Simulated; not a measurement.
Results of a calculation; reference values are marked as such.
Species: Sc4+. Configuration: [Ne] 3p5 4s2 (not the ground configuration). Code: a radial shooting solver on a logarithmic mesh with Libxc functionals. Model: non-relativistic Kohn-Sham, LDA (Slater exchange, Perdew-Wang correlation), spin-polarised, spherical densities, point nucleus; open shells are filled with parallel spins first.

Local quantities along the radius. ELF = 1/(1 + alpha^2) is the electron localisation function; alpha = (tau - tau_W)/tau_unif compares the Pauli kinetic energy density with that of the uniform gas (summed over spins).

```
   r/bohr * ELF (the largest magnitude, 1, reaches the edge; | marks zero)
 0.005138 |                                                      *
 0.005793 |                                                      *
 0.006584 |                                                      *
 0.007483 |                                                      *
 0.008505 |                                                      *
 0.009666 |                                                      *
  0.01099 |                                                      *
  0.01249 |                                                      *
  0.01419 |                                                      *
  0.01613 |                                                      *
  0.01833 |                                                      *
  0.02083 |                                                      *
  0.02368 |                                                      *
   0.0267 |                                                      *
  0.03035 |                                                      *
  0.03449 |                                                      *
   0.0392 |                                                     *
  0.04455 |                                                     *
  0.05063 |                                                    *
  0.05755 |                                                  *
  0.06541 |                                              *
  0.07434 |                                       *
  0.08449 |                             *
  0.09603 |                    *
   0.1091 |               *
    0.124 |              *
   0.1399 |                *
    0.159 |                       *
   0.1807 |                               *
   0.2053 |                                      *
   0.2334 |                                           *
   0.2652 |                                             *
   0.3015 |                                             *
   0.3426 |                                            *
   0.3894 |                                      *
   0.4426 |                         *
    0.503 |           *
   0.5717 |      *
   0.6498 |        *
   0.7326 |                *
   0.8327 |                            *
   0.9464 |                                  *
    1.076 |                               *
    1.222 |                      *
    1.389 |          *
    1.579 |     *
    1.795 |      *
     2.04 |               *
    2.318 |                                    *
    2.635 |                                                 *
    2.995 |                                                     *
    3.377 |                                                      *
    3.838 |                                                      *
    4.362 |                                                      *
    4.957 |                                                      *
    5.634 |                                                      *
    6.404 |                                                      *
```

On this mesh the ELF has minima near r = 0.12, 0.57, 1.6 bohr, which separate the shells, and maxima near 0.30 (0.84), 0.95 (0.63).

Self-consistent cycle (total energy in hartree, residual of the potential): 1: -747.323477, 5e+00; 2: -748.309167, 3e+00; 3: -748.880221, 1e-01; 4: -748.880475, 5e-02; 5: -748.880644, 2e-03; 6: -748.880644, 7e-04; 7: -748.880644, 2e-05; 8: -748.880644, 7e-07; 9: -748.880644, 4e-07; 10: -748.880644, 2e-07; 11: -748.880644, 2e-08; 12: -748.880644, 2e-09.

Timing: the run behind this took 0.09 s (wall time) on one thread of Intel Xeon Platinum 8375C. The host was shared, so the time is rough.
